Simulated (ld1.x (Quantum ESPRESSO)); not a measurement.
tantalum: TM pseudisation with LDA (PZ), fully relativistic reference atom.

ld1.x (Quantum ESPRESSO) 7.5 input, shortened:

```
&input
   title='Ta', zed=73., rel=2, dft='PZ', iswitch=3,
   config='[Xe] 4f14 5d3 6s1.75 6p0.25', rel_dist='average'
 /
 &inputp
   pseudotype=2, tm=.true., lloc=-2, rcloc=1.45,
   nlcc=.true., rcore=0.95
 /
4
5S  1  0   2.00   0.00  1.05  1.05  0.0
5P  2  1   6.00   0.00  2.25  2.25  0.0
5D  3  2   3.00   0.00  2.20  2.20  0.0
4F  4  3  14.00   0.00  1.00  1.00  0.0
 &test
   configts(1)='4f14 5s2 5p6 5d3 6s1.75 6p0.25'
 /
```

Open shells are filled in proportion to 2j + 1 (rel_dist='average').

Occupied shells without a wave of their own: 6p, 6s. They enter only through the test configuration that unscreens the potential, and ld1.x also counts them in the model core charge.

(1) Does this generation succeed?

## Answers

(1) No. ld1.x (Quantum ESPRESSO) 7.5 stopped with "run_pseudo: Errors in PS-KS equation": the pseudo-atom solver did not find the valence states with the expected number of nodes, which is the usual sign of a ghost state.

Timing: the run behind this lasted 0.84 s of wall time on one thread (processor not recorded).
